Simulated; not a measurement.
Cu(THT)(SH) (C₄H₉CuS₂). Total charge 0; singlet. Geometry B3LYP-D4/def2-SVP, basis def2-TZVP.

Cartesian coordinates in Å:
```
Cu -1.120 1.222 1.619
S -1.407 0.407 -0.452
C -0.832 -1.347 -0.153
C 0.589 -1.445 -0.726
C 1.238 -0.060 -0.633
C 0.215 0.926 -1.188
H -1.543 -2.028 -0.641
H -0.863 -1.521 0.930
H 1.167 -2.210 -0.186
H 0.541 -1.757 -1.783
H 1.457 0.193 0.418
H 2.183 -0.009 -1.196
H 0.399 1.970 -0.905
H 0.127 0.859 -2.283
S -0.613 1.902 3.599
H -1.536 2.897 3.579
```

```csv
run,HOMO (eV),LUMO (eV)
A,-4.58,-1.29
B,-4.41,-1.49
C,-5.51,-0.56
D,-8.13,1.68
E,-6.78,0.51
F,-4.25,-1.35
```

LC-ωPBE has ω = 0.4 bohr⁻¹.

Question: The runs used BLYP, CAM-B3LYP, LC-ωPBE, PBE, PBE0, r2SCAN. Estimate which is which.

Answer: A r2SCAN (0 % exact exchange); B PBE (0 % exact exchange); C PBE0 (25 % exact exchange); D LC-ωPBE (range-separated); E CAM-B3LYP (range-separated); F BLYP (0 % exact exchange). Exact exchange lowers occupied and raises empty levels; among semilocal functionals meta-GGAs tend to open the gap a little, and such runs are hard to tell apart. The gap grows from 2.90 eV (BLYP) to 9.80 eV (LC-ωPBE).

Cost: 6 timed runs behind this (inputs of 16 atoms) needed 4.6 to 11 s of wall time each (median 7.8 s), on 4 threads of Arm Neoverse V2. Among them: LC-wPBE/def2-TZVP single point, 6 s. Launch command: `dft run in.yaml --threads 4 --pin off --events-out ev --progress --plain --max-ram 8704MiB`. The hosts were shared with other jobs. The program was a development build.
